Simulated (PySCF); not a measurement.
C4H5Si (SMILES C1=C[SiH]C=C1), doublet, at a GFN2-xTB geometry; PBE0/3-21G (PySCF).

Starting point, a job that works:

PySCF was given this input:
```python
from pyscf import gto, scf, dft

mol = gto.Mole()
mol.atom = '''
    C    -0.600193   -1.322098   -0.011208
    C     0.735005   -1.082781   -0.212957
    Si    0.982198    0.729843   -0.101947
    C    -0.795756    1.037638    0.219262
    C    -1.423499   -0.181649    0.221257
    H    -1.026101   -2.313995   -0.023668
    H     1.445961   -1.869098   -0.397045
    H     2.140308    1.590402   -0.222153
    H    -1.320173    1.962567    0.383989
    H    -2.484115   -0.294345    0.388010
'''
mol.basis = '3-21g'
mol.charge = 0
mol.spin = 1
mol.verbose = 4
mol.build()

mf = dft.UKS(mol)
mf.xc = 'pbe0'
mf.kernel()
```

It converges to -442.14462 Eh.

Edit:
```diff
 mol.spin = 1
+mol.max_memory = 4
 mol.build()
```

Question: What happens when this is run?

Answer: max_memory was typed in GB, but PySCF reads MB. The program accepts it and gives the same energy as the correct input, -442.14462 Eh, so here the slip does no harm.

Edit:
```diff
 mf.xc = 'pbe0'
+mf.max_cycles = 200
+mf.conv_tol = 1e-2
 mf.kernel()
```

Question: Predict the outcome of the edited job.

Answer: mf.max_cycles is no attribute (max_cycle is), and conv_tol is loose. The run ends without an error, but with the wrong result: -442.14275 Eh against -442.14462 Eh for the correct input (1.18 kcal/mol).

Edit:
```diff
-mf = dft.UKS(mol)
+mf = dft.RKS(mol)
 mf.xc = 'pbe0'
```

Question: What does the program do after this edit?

Answer: A restricted method was typed for an open shell. The run ends without an error, but with the result of another method (restricted open-shell): -442.14331 Eh against -442.14462 Eh for the correct input (0.82 kcal/mol). Signs: <S^2> 0.75 in place of 0.76.
